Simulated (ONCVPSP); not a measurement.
Configuration tests for polonium (Po) (ONCV)

ONCVPSP 4.0.1 input, shortened (lines: element, Z, core and valence counts, functional; n l f; lmax; l rc ep ncon nbas qcut; lloc lpopt rc5 dvloc0; l nproj debl; icmod fcfact rcfact), PBEsol, scalar-relativistic:

```
  Po 84.00   11    4  -116133      upf
    1    0    2.00
    2    0    2.00
    2    1    6.00
    3    0    2.00
    3    1    6.00
    3    2   10.00
    4    0    2.00
    4    1    6.00
    4    2   10.00
    4    3   14.00
    5    0    2.00
    5    1    6.00
    5    2   10.00
    6    0    2.00
    6    1    2.00
    2
    0    1.90    0.00    3    6    2.80
    1    1.25    0.00    4    8   12.80
    2    1.25    0.00    4    7    6.60
    4    5    1.05    1.00
    0    1    1.40
    1    2    2.90
    2    2    0.50
    3    5.00    1.70
```

In the d channel the program set the typed energies aside and used -1.892, 0.250 Ha.

Energies are relative to the spin-unpolarised reference configuration 5p6 5d10 6s2 6p2; without spin polarisation the order of configurations can differ from experiment.

```tsv
valence configuration	charge	ΔE all-electron (eV)	error AE − PS (meV)
5p6 5d10 6s2 6p4	0	-26.298	+15
5p6 5d10 6s2 6p3	+1	-17.051	+9.0
5p6 5d9 6s2 6p5	0	3.008	-12
```

**Question.** What are ΔE and the potential's error for 5p6 5d10 6s2 6p1?

**Answer.** ΔE = 25.567 eV all-electron; the error (AE − PS) is -8.8 meV.

Levels in the configuration 5p6 5d10 6s2 6p4:

| level | all-electron (eV) | pseudo (eV) |
| --- | --- | --- |
| 5p | -106.145 | -106.173 |
| 5d | -33.204 | -33.239 |
| 6s | -16.972 | -16.986 |
| 6p | -5.649 | -5.651 |

Note: ghosts flagged at negative energy: s at -328.5 eV; GHOST(+) flagged for s at 2.53 eV. A true bound ghost makes a file unfit for plane-wave use.

The ONCVPSP run behind this took 5.4 s of wall time on one thread (processor not recorded).
